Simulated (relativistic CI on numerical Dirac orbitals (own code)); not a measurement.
# Calculated levels, Ds C

Calculated at this level of theory: Dirac-Coulomb-Breit CI, separate exchange-only KLI orbitals for each configuration, a model potential for QED, unscaled Slater integrals (own radial code, finite nucleus).

CI space (outside the closed core [Ne]): 3s, 3p, 3d, 4s, 4p, 4d, 4f, 5s, 5p, 5d, 5f, 5g, 6s, 6p, 6d, 7s, 7p. Levels of other configurations are missing.

The lowest level is 3s ²S1/2, with 100 % of that term; Hund's rules for 3s give ²S with J = 1/2, in agreement.

```csv
No.,Configuration,Term,J,E (Ry),%,Next component (%),Lifetime (s)
1,3s,²S,1/2,0.00,100,,
2,3p,²P°,1/2,22.01,100,,1.11e-11
3,3p,²P°,3/2,226.33,100,,8.52e-15
4,3d,²D,3/2,248.73,100,,1.13e-14
5,3d,²D,5/2,286.75,100,,4.30e-13
6,4s,²S,1/2,665.49,100,,1.76e-15
7,4p,²P°,1/2,674.31,100,,1.47e-15
8,4p,²P°,3/2,757.52,100,,5.78e-15
9,4d,²D,3/2,765.97,100,,1.85e-15
10,4d,²D,5/2,782.41,100,,1.45e-15
11,4f,²F°,5/2,786.23,100,,6.63e-16
12,4f,²F°,7/2,793.49,100,,7.11e-16
13,5s,²S,1/2,955.46,100,,2.35e-15
14,5p,²P°,1/2,959.79,100,,1.93e-15
15,5p,²P°,3/2,1001.29,100,,6.70e-15
16,5d,²D,3/2,1005.40,100,,2.39e-15
17,5d,²D,5/2,1013.87,100,,1.98e-15
18,5f,²F°,5/2,1015.79,100,,1.25e-15
19,5f,²F°,7/2,1019.53,100,,1.35e-15
20,5g,²G,7/2,1019.78,100,,2.22e-15
21,5g,²G,9/2,1021.97,100,,2.29e-15
22,6s,²S,1/2,1106.58,100,,3.44e-15
23,6p,²P°,1/2,1109.01,100,,2.81e-15
24,6p,²P°,3/2,1132.55,100,,8.78e-15
25,6d,²D,3/2,1134.87,100,,3.40e-15
26,6d,²D,5/2,1139.77,100,,2.93e-15
27,7s,²S,1/2,1195.01,100,,5.03e-15
28,7p,²P°,1/2,1196.50,100,,4.18e-15
29,7p,²P°,3/2,1211.10,100,,1.21e-14
```

Energies count from the lowest computed level; ° marks odd parity; lifetimes are radiative, by E1, M1, E2, M2 decay to levels of this space only.

The mean weight of the leading LS term, summed over parents, in these 29 levels is 100 %, and that of the leading jj configuration (from the same eigenvectors) 100 %.

At this charge energies of transitions that change n are usually good to better than 1 %, and those within a shell (Δn = 0) to a few per cent.

The calculation behind this took 1.5 s on one thread (processor not recorded).
